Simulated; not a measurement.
ReCp(CO)2(NHMe2) (C₉H₁₂NO₂Re), relaxed as a triplet with UKS PBE-D4/def2-SVP, starting from the PBE-D4/def2-SVP geometry of the neutral singlet. Force threshold 0.03 eV/Å.

In the def2 sets Re takes a core potential; there is no spin–orbit coupling. At PBE-D4/def2-SVP a singlet of charge 0 lies 2.21 eV below the triplet, each at its own geometry.

Start:

```
atom   x (Å)   y (Å)   z (Å)
 Re1   0.129   0.312  -0.648
  C2  -0.167   2.045   0.931
  C3  -1.337   1.981   0.106
  C4  -0.910   2.213  -1.259
  C5   0.510   2.451  -1.249
  C6   0.969   2.365   0.122
  H7  -0.147   1.902   2.020
  H8  -2.365   1.813   0.445
  H9  -1.565   2.273  -2.136
 H10   1.123   2.722  -2.117
 H11   1.993   2.532   0.475
 C12   1.631  -0.336  -1.613
 O13   2.582  -0.632  -2.247
 C14  -1.020  -0.795  -1.680
 O15  -1.784  -1.397  -2.350
 N16   0.326  -1.281   0.917
 C17   0.815  -2.593   0.436
 C18  -0.915  -1.446   1.706
 H19   1.049  -0.905   1.547
 H20   1.795  -2.465  -0.056
 H21   0.103  -2.985  -0.313
 H22   0.905  -3.321   1.273
 H23  -0.775  -2.171   2.540
 H24  -1.230  -0.469   2.115
 H25  -1.715  -1.812   1.036
```

```json
{"step": "1", "energy (eV)": "-17215.4986", "largest force component (eV/Å)": "2.277", "SCF passes": "35"}
{"step": "2", "energy (eV)": "-17215.9230", "largest force component (eV/Å)": "0.647", "SCF passes": "37"}
{"step": "3", "energy (eV)": "-17216.0405", "largest force component (eV/Å)": "0.720", "SCF passes": "39"}
{"step": "4", "energy (eV)": "-17216.0909", "largest force component (eV/Å)": "0.410", "SCF passes": "33"}
{"step": "5", "energy (eV)": "-17216.1845", "largest force component (eV/Å)": "0.148", "SCF passes": "38"}
{"step": "6", "energy (eV)": "-17216.1961", "largest force component (eV/Å)": "0.112", "SCF passes": "33"}
{"step": "7", "energy (eV)": "-17216.2022", "largest force component (eV/Å)": "0.140", "SCF passes": "32"}
{"step": "8", "energy (eV)": "-17216.2098", "largest force component (eV/Å)": "0.247", "SCF passes": "38"}
{"step": "9", "energy (eV)": "-17216.2288", "largest force component (eV/Å)": "0.619", "SCF passes": "35"}
{"step": "10", "energy (eV)": "-17216.2491", "largest force component (eV/Å)": "0.715", "SCF passes": "39"}
{"step": "11", "energy (eV)": "-17216.2696", "largest force component (eV/Å)": "0.599", "SCF passes": "36"}
{"step": "12", "energy (eV)": "-17216.2875", "largest force component (eV/Å)": "0.868", "SCF passes": "38"}
{"step": "13", "energy (eV)": "-17216.3012", "largest force component (eV/Å)": "0.717", "SCF passes": "30"}
{"step": "14", "energy (eV)": "-17216.3118", "largest force component (eV/Å)": "0.693", "SCF passes": "30"}
{"step": "15", "energy (eV)": "-17216.3204", "largest force component (eV/Å)": "0.705", "SCF passes": "30"}
{"step": "16", "energy (eV)": "-17216.3286", "largest force component (eV/Å)": "0.727", "SCF passes": "30"}
{"step": "17", "energy (eV)": "-17216.3382", "largest force component (eV/Å)": "0.696", "SCF passes": "35"}
{"step": "18", "energy (eV)": "-17216.3483", "largest force component (eV/Å)": "0.618", "SCF passes": "35"}
{"step": "19 (rejected)", "energy (eV)": "-17216.3441", "largest force component (eV/Å)": "0.602", "SCF passes": "34"}
{"step": "20", "energy (eV)": "-17216.3626", "largest force component (eV/Å)": "0.197", "SCF passes": "29"}
{"step": "21", "energy (eV)": "-17216.3719", "largest force component (eV/Å)": "0.210", "SCF passes": "29"}
{"step": "22", "energy (eV)": "-17216.3790", "largest force component (eV/Å)": "0.172", "SCF passes": "35"}
{"step": "23", "energy (eV)": "-17216.3831", "largest force component (eV/Å)": "0.123", "SCF passes": "29"}
{"step": "24", "energy (eV)": "-17216.3852", "largest force component (eV/Å)": "0.079", "SCF passes": "25"}
{"step": "25", "energy (eV)": "-17216.3863", "largest force component (eV/Å)": "0.028", "SCF passes": "26"}
```

Force components are those of the run's own axes.

End:

```xyz
25

Re    0.251    0.146   -0.988
C    -0.138    1.810    1.035
C    -1.162    1.799    0.020
C    -0.573    2.269   -1.209
C     0.830    2.475   -0.960
C     1.098    2.137    0.411
H    -0.279    1.537    2.090
H    -2.231    1.616    0.181
H    -1.115    2.522   -2.127
H     1.567    2.835   -1.687
H     2.078    2.200    0.901
C     0.974   -0.030   -2.754
O     1.390   -0.184   -3.843
C    -0.977   -1.143   -1.624
O    -1.794   -1.888   -2.044
N     0.188   -1.136    1.055
C     1.065   -2.307    0.870
C    -1.151   -1.511    1.540
H     0.623   -0.510    1.748
H     2.061   -1.970    0.522
H     0.635   -2.963    0.089
H     1.177   -2.891    1.813
H    -1.103   -2.125    2.468
H    -1.742   -0.597    1.739
H    -1.673   -2.093    0.756
```

By distances, no bond broke or formed. The bond that changes most is Re1–C2, from 2.36 to 2.65 Å (atoms count from 1).

No frequencies were taken in this run, so the end may be a saddle point.

It took 4.1 min on 4 threads of AMD EPYC 7R43 on a shared host.
